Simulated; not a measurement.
Reaction (ligand exchange at a B–C bond): `CBC(F)Cl` + `OC=[Se]` → `CBOC=[Se]` + `FCCl`

Calculated with an electronic-structure code (gas phase, PBE0-D4/def2-TZVP geometries, no zero-point term in ΔE). CCSD(T)/CBS is the MP2 limit (def2-TZVPP, def2-QZVPP) plus CCSD(T) − MP2 in def2-TZVPP, frozen cores. This one scheme is used for every species. DFT in def2-TZVPP. For Se outer-core shells are correlated without core-valence functions, which leaves a few kJ/mol of doubt a bond. Scalar relativity is left out up to krypton. One conformer a species, not always the lowest. Close contacts that the SMILES don't draw, and that count in the energies: Cl···B 2.39 Å in `CBC(F)Cl`.

`CBC(F)Cl`:

```xyz
10

C    -0.742   -0.187   -1.135
B    -0.232   -0.487    0.300
C     0.668    0.533    1.076
F     0.732    1.806    0.623
Cl    2.142   -0.393    0.521
H    -0.743   -1.070   -1.777
H    -1.797    0.107   -1.031
H    -0.227    0.634   -1.635
H    -0.515   -1.485    0.895
H     0.715    0.542    2.164
```

`OC=[Se]`:

```xyz
5

O    -0.791    0.149   -0.625
C     0.266   -0.137    0.124
Se    1.338   -1.490   -0.175
H    -1.241    0.932   -0.285
H     0.428    0.546    0.961
```

`CBOC=[Se]`:

```xyz
10

C     1.030   -0.221    0.870
B     0.474    0.862   -0.091
O    -0.507    0.638   -1.040
C    -1.436   -0.301   -1.113
Se   -2.375   -0.974    0.211
H     0.688    0.014    1.886
H     0.721   -1.243    0.651
H     2.122   -0.161    0.902
H     0.905    1.977   -0.130
H    -1.621   -0.592   -2.146
```

`FCCl`:

Z-matrix (Å, degrees):
```
C
F 1 1.355
Cl 1 1.766 2 110.5
H 1 1.089 2 109.3 3 -118.4
H 1 1.089 2 109.3 3 118.4
```

| level | ΔE (kJ/mol) | difference from CCSD(T)/CBS |
| --- | --- | --- |
| r2SCAN-D4 | -104.2 | 10.7 |
| PBE0-D4 | -105.2 | 9.7 |
| MP2/def2-TZVPP | -114.7 | 0.2 |
| SCS-MP2/def2-TZVPP | -117.5 | -2.6 |
| CCSD(T)/def2-TZVPP | -114.5 | 0.4 |
| HF/def2-QZVPP | -132.2 | -17.3 |
| MP2/def2-QZVPP | -115.2 | -0.3 |
| HF/CBS(def2) | -132.3 | -17.4 |
| MP2/CBS(def2) | -115.1 | -0.2 |
| CCSD/CBS(def2) | -117.3 | -2.4 |
| CCSD(T)/CBS | -114.9 | 0 |

Largest T1 diagnostic among the species: 0.017.

In def2-TZVPP, CCSD(T) changes the Hartree–Fock value by +17.0 kJ/mol (the triples alone add +2.5 kJ/mol) and MP2 changes it by +16.7 kJ/mol. From PBE to PBE0 (25 % exact exchange), in def2-TZVPP and without D4, ΔE moves by −6.4 kJ/mol.

CCSD(T)/CBS has its own doubt, a few kJ/mol and more with outer-core shells, so smaller differences from it don't rank the levels.

Wall times of runs on species here (5 to 10 atoms): PBE0-D4/def2-TZVPP single point (4 runs), 0.6 to 3.2 s each; r2SCAN-D4/def2-TZVPP single point (4 runs), 1.4 to 4.6 s each; MP2/def2-QZVPP single point (3 runs), 9 to 29 s each; PBE0-D4/def2-TZVP vibrational analysis (2 runs), 9.5 to 39 s each; PBE0-D4/def2-TZVP relaxation (3 runs), 13 to 34 s each; CCSD(T)/def2-TZVPP single point (4 runs), 2.4 s to 2.2 min each. They ran on 2 to 4 threads of Arm Neoverse V2 or Intel Xeon Platinum 8175M. The hosts were shared with other jobs. The program was a development build.
